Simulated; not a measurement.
Results of a calculation; reference values are marked as such.
Cn I, 112 electrons, occupied as [Rn] 5f14 6d10 7d2 (a chosen configuration; the ground configuration is not known). Level of theory: Dirac Kohn-Sham, LDA (Slater exchange, Perdew-Wang correlation), spin-unpolarised, spherical densities, finite nucleus; open shells fill j = l - 1/2 first; Fermi nuclear charge, rms radius 6.07 fm (estimated from 0.836 A^(1/3) + 0.57 fm) (a radial shooting solver on a logarithmic mesh with Libxc functionals).

Normalised radial functions P(r) = r R(r) (large component), r in bohr:

| r | 6p1/2 | 6d3/2 | 6d5/2 |
|---|---|---|---|
| 0.0004473 | 0.0252 | 0.0000 | 0.0000 |
| 0.000631 | 0.0326 | 0.0000 | 0.0000 |
| 0.0008972 | 0.0423 | 0.0001 | 0.0000 |
| 0.001266 | 0.0544 | 0.0002 | 0.0000 |
| 0.001785 | 0.0703 | 0.0003 | 0.0001 |
| 0.002518 | 0.0912 | 0.0006 | 0.0002 |
| 0.003581 | 0.1193 | 0.0014 | 0.0005 |
| 0.005051 | 0.1545 | 0.0029 | 0.0013 |
| 0.007124 | 0.1962 | 0.0063 | 0.0033 |
| 0.01005 | 0.2385 | 0.0134 | 0.0081 |
| 0.01429 | 0.2649 | 0.0285 | 0.0191 |
| 0.02016 | 0.2422 | 0.0568 | 0.0416 |
| 0.02843 | 0.1306 | 0.1049 | 0.0827 |
| 0.04043 | -0.0882 | 0.1722 | 0.1456 |
| 0.05703 | -0.3121 | 0.2255 | 0.2050 |
| 0.08044 | -0.3175 | 0.1944 | 0.1971 |
| 0.1135 | 0.0541 | 0.0103 | 0.0459 |
| 0.1613 | 0.4732 | -0.2496 | -0.2065 |
| 0.2276 | 0.2108 | -0.2647 | -0.2697 |
| 0.321 | -0.5478 | 0.1184 | 0.0549 |
| 0.4528 | -0.4994 | 0.4501 | 0.4118 |
| 0.6439 | 0.6062 | 0.1374 | 0.2015 |
| 0.9083 | 1.2225 | -0.5456 | -0.4345 |
| 1.281 | 0.8354 | -0.8990 | -0.8428 |
| 1.807 | 0.2780 | -0.7447 | -0.7690 |
| 2.57 | 0.0416 | -0.3838 | -0.4400 |
| 3.625 | 0.0025 | -0.1251 | -0.1630 |
| 5.113 | 0.0000 | -0.0231 | -0.0358 |
| 7.27 | 0.0000 | -0.0019 | -0.0037 |
| 10.26 | 0.0000 | -0.0001 | -0.0001 |
| 14.47 | 0.0000 | 0.0000 | 0.0000 |
| 20.41 | 0.0000 | 0.0000 | 0.0000 |

6p1/2: eigenvalue -107.52 eV, 4 radial nodes at r = 0.0356, 0.109, 0.251, 0.539 bohr, <r> = 0.993 bohr, 90 % of the charge inside 1.41 bohr. 6d3/2: eigenvalue -20.675 eV, 3 radial nodes at r = 0.115, 0.295, 0.692 bohr, <r> = 1.61 bohr, 90 % of the charge inside 2.40 bohr. 6d5/2: eigenvalue -17.247 eV, 3 radial nodes at r = 0.121, 0.308, 0.724 bohr, <r> = 1.73 bohr, 90 % of the charge inside 2.59 bohr.

Time and hardware: the run behind this took 0.2 s (wall time) on one thread of Arm Neoverse V2. The host was shared, so the time is rough.
